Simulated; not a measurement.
Values are calculated unless marked as measured or tabulated.
Hs, configuration [Rn] 5f14 6d5 7s2 7p1 (not the ground configuration). Code: a radial shooting solver on a logarithmic mesh with Libxc functionals. Model: Dirac Kohn-Sham, LDA (Slater exchange, Perdew-Wang correlation), spin-unpolarised, spherical densities, finite nucleus; open shells are shared between the two j in proportion to 2j + 1; Fermi nuclear charge, rms radius 5.97 fm (estimated from 0.836 A^(1/3) + 0.57 fm).

Spin-orbit splittings of the eigenvalues, e(l+1/2) - e(l-1/2), with zeta = 2 splitting/(2l+1) and mean radii in bohr:

| shell | occ. | splitting (eV) | zeta (eV) | <r> j=l-1/2 | <r> j=l+1/2 |
|---|---|---|---|---|---|
| 2p | 6 | 8822 | 5882 | 0.03388 | 0.04655 |
| 3p | 6 | 2115 | 1410 | 0.1057 | 0.1283 |
| 3d | 10 | 378.2 | 151.3 | 0.1095 | 0.1158 |
| 4p | 6 | 593.6 | 395.8 | 0.2405 | 0.2824 |
| 4d | 10 | 99.56 | 39.83 | 0.2743 | 0.2857 |
| 4f | 14 | 28.84 | 8.239 | 0.2655 | 0.2709 |
| 5p | 6 | 165.5 | 110.3 | 0.4976 | 0.5824 |
| 5d | 10 | 23.86 | 9.545 | 0.6224 | 0.6492 |
| 5f | 14 | 4.504 | 1.287 | 0.7932 | 0.8139 |
| 6p | 6 | 30.77 | 20.52 | 1.111 | 1.358 |
| 6d | 5 | 2.113 | 0.8454 | 1.903 | 2.062 |
| 7p | 1 | 2.114 | 1.409 | 3.451 | 4.690 |

Run time: the run behind this needed 0.25 s of wall time on one thread (processor not recorded).
